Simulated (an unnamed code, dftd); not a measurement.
System: CHS, charge 0, doublet. CHS (SMILES S=[CH], doublet).
B3LYP-D3(BJ)/def2-TZVP minimum from the unnamed code:
```
C
H 1 1.0885
S 1 1.5568 2 132.52
```
Charge 0, spin multiplicity 2.

Wanted: enthalpy of formation at 298 K (by atomisation, with harmonic B3LYP-D3(BJ) thermal terms and the atoms' measured values of the G2/97 table; no spin-orbit terms), in kcal/mol. Open shells are spin-unrestricted; no spin-orbit coupling. Correlated methods leave the cores frozen. Rows without X2C or -DK are non-relativistic. CBS(X,Y): correlation extrapolated as X^-3, Hartree-Fock from the larger set (Q,5: extrapolated as (X+1)exp(-9√X)). A bracket is a step between two methods taken in the basis named. Functionals run without relativity, which enters their misses. 'core' is core correlation in cc-pwCVTZ (1s frozen past Ne), 'X2C' scalar relativity in cc-pVTZ-DK, both at CCSD(T). Where a partner has so few electrons that a lower coupled-cluster level is exact, that level stands in. The UHF reference of CHS ([CH]=S, doublet) is spin-contaminated (<S^2> up to 0.26 over the pure value in the sets run).

```tsv
level	program	enthalpy of formation at 298 K (kcal/mol)	difference against the last row
HF/CBS(cc-pV(Q+d)Z,cc-pV(5+d)Z)	unnamed code	146.4	79.1
PBE/def2-TZVPD	unnamed code	56.1	-11.2
PBE0/def2-TZVPD	unnamed code	66.2	-1.1
r2SCANh-D4/def2-TZVPD	unnamed code + dftd4	67.8	0.5
CAM-B3LYP-D3(BJ)/def2-TZVPD	unnamed code + dftd3	69.7	2.4
CAM-B3LYP/def2-TZVPD	unnamed code	70.4	3.1
wB97M-V/def2-TZVPD	unnamed code	67.5	0.2
CCSDTQ/cc-pV(D+d)Z	unnamed code	89.6	22.3
CCSD(T)/CBS(cc-pV(Q+d)Z,cc-pV(5+d)Z) + [CCSDT(Q) - CCSD(T)]/cc-pV(T+d)Z + core + X2C	unnamed code	67.1	-0.2
CCSD(T)/CBS(cc-pV(Q+d)Z,cc-pV(5+d)Z) + [CCSDT(Q) - CCSD(T)]/cc-pV(Q+d)Z + [CCSDTQ - CCSDT(Q)]/cc-pV(D+d)Z + core + X2C	unnamed code	67.3	0.0
```
